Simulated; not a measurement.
Isolated molecules relaxed with PBE0-D4/def2-TZVP; ΔE leaves out vibrations. CBS: MP2 limit from def2 TZ/QZ plus the TZ coupled-cluster correction, frozen cores. This one scheme is used for every species. Functionals use def2-TZVPP. B3LYP here is the variant with VWN-RPA as its local correlation; programs differ in this. For Se outer-core shells are correlated without core-valence functions, which leaves a few kJ/mol of doubt a bond. Scalar relativity is left out up to krypton. One conformer a species, not always the lowest.

Consider the formal exchange of groups at the Se–B bond: `C[Se]B(C)F` + `C=N` → `C[Se]C=N` + `CBF`.

Is it downhill or uphill in electronic energy at CCSD(T)/CBS, and by how much? (An estimate is asked.)

Computed: Uphill: ΔE = +0.93 eV.

What do these levels give: B3LYP-D4, LC-ωPBE, RPA@PBE/def2-TZVPP, HF/def2-SVP, CCSD/def2-TZVPP, MP2/def2-QZVPP? (Best estimate.)

The program gave: B3LYP-D4 0.84, LC-ωPBE 0.88, RPA@PBE/def2-TZVPP 0.92, HF/def2-SVP 0.98, CCSD/def2-TZVPP 0.93, MP2/def2-QZVPP 0.90 eV.

Largest T1 diagnostic among the species: 0.012.

From PBE to PBE0 (25 % exact exchange), in def2-TZVPP and without D4, ΔE moves by +0.06 eV. At CCSD(T), def2-SVP lies +0.08 eV from the extrapolated value and def2-TZVPP −0.00 eV. The D4 term adds +0.03 eV with B3LYP and +0.02 eV with PBE0; it sums over pairs of atoms, weighted by their polarisabilities, and B3LYP, whose exchange is more repulsive, gets the larger term.

Wall times of runs on species here (5 to 11 atoms): LC-wPBE/def2-TZVPP single point (2 runs), 1.9 s each; CCSD(T)/def2-SVP single point (4 runs), 0.6 to 19 s each; PBE0-D4/def2-TZVP relaxation (4 runs), 8.5 to 46 s each; PBE0-D4/def2-TZVP vibrational analysis (4 runs), 11 s to 5.4 min each. They ran on 2 to 4 threads of AMD EPYC 7R13 or Arm Neoverse V2 (where recorded). Some hosts were shared, so the times are rough. The program was a development build.
